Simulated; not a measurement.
Reactions of `C[AsH]C[SiH3]`.

Calculated with an electronic-structure code (gas phase, PBE0-D4/def2-TZVP geometries, no zero-point term in ΔE). CCSD(T)/CBS is the MP2 limit (def2-TZVPP, def2-QZVPP) plus CCSD(T) − MP2 in def2-TZVPP, frozen cores. This one scheme is used for every species, atoms too. Functionals use def2-TZVPP. No spin–orbit coupling; open shells (•) take unrestricted orbitals. Spin–orbit coupling would lower the free atoms: a little for C, Si. Elements past krypton have def2 core potentials. Bonds to As, Cd are less sure, by a few kJ/mol each and by 10 to 20 or more in all where they break to atoms, as the def2 sets lack core-valence functions. Scalar relativity is left out up to krypton. Each species was taken in one conformer, which may not be the lowest.

```json
{"reaction": "`C[AsH]C[SiH3]` + SiH₄ → `[SiH3]C[AsH][SiH3]` + CH₄", "CCSD(T)/CBS(def2) (eV)": "-0.62"}
{"reaction": "`C[AsH]C[SiH3]` + `CC` → `CC[AsH]C` + `C[SiH3]`", "CCSD(T)/CBS(def2) (eV)": "0.03"}
{"reaction": "`C[AsH]C[SiH3]` + `[OH][Cd][F]` → `[F][Cd][O][SiH3]` + `C[AsH]C`", "CCSD(T)/CBS(def2) (eV)": "?"}
{"reaction": "`C[AsH]C[SiH3]` + `[AlH3]` → `C[AsH][AlH2]` + `C[SiH3]`", "CCSD(T)/CBS(def2) (eV)": "-0.83"}
{"reaction": "`C[AsH]C[SiH3]` + CH₄ → `CC[AsH]C` + SiH₄", "CCSD(T)/CBS(def2) (eV)": "0.54"}
{"reaction": "`C[AsH]C[SiH3]` + H₂ → `C[AsH]C` + SiH₄", "CCSD(T)/CBS(def2) (eV)": "?"}
{"reaction": "`C[AsH]C[SiH3]` + `C=C(O)S` → `C=C(S)OC` + `[SiH3]C[AsH2]`", "CCSD(T)/CBS(def2) (eV)": "0.58"}
{"reaction": "`C[AsH]C[SiH3]` → `C[AsH]`• + `[CH2][SiH3]`•", "CCSD(T)/CBS(def2) (eV)": "?"}
{"reaction": "`C[AsH]C[SiH3]` → As• + 2 C• + 9 H• + Si•", "CCSD(T)/CBS(def2) (eV)": "44.54"}
{"reaction": "`C[AsH]C[SiH3]` + CH₃NH₂ → `CN[AsH]C` + `C[SiH3]`", "CCSD(T)/CBS(def2) (eV)": "0.02"}
```

Task: Fill in the missing values. (Best estimate.)

Result: the program gave: `C[AsH]C[SiH3]` + `[OH][Cd][F]` → `[F][Cd][O][SiH3]` + `C[AsH]C`: -1.06 eV; `C[AsH]C[SiH3]` + H₂ → `C[AsH]C` + SiH₄: -0.20 eV; `C[AsH]C[SiH3]` → `C[AsH]`• + `[CH2][SiH3]`•: +2.97 eV.

Largest T1 diagnostic: 0.017, for `[OH][Cd][F]`.

Wall-clock times of runs on species here (2 to 13 atoms): PBE0-D4/def2-TZVPP single point (20 runs), 0.05 to 6 s each; PBE0-D4/def2-TZVP relaxation (20 runs), 0.15 to 89 s each; MP2/def2-QZVPP single point (14 runs), 4.9 to 45 s each; CCSD(T)/def2-TZVPP single point (20 runs), 0.1 s to 6.6 min each. They ran on 2 to 4 threads of various AMD EPYC, Arm Neoverse and Intel Xeon processors (where recorded). Some hosts were shared, so the times are rough. The program was a development build.
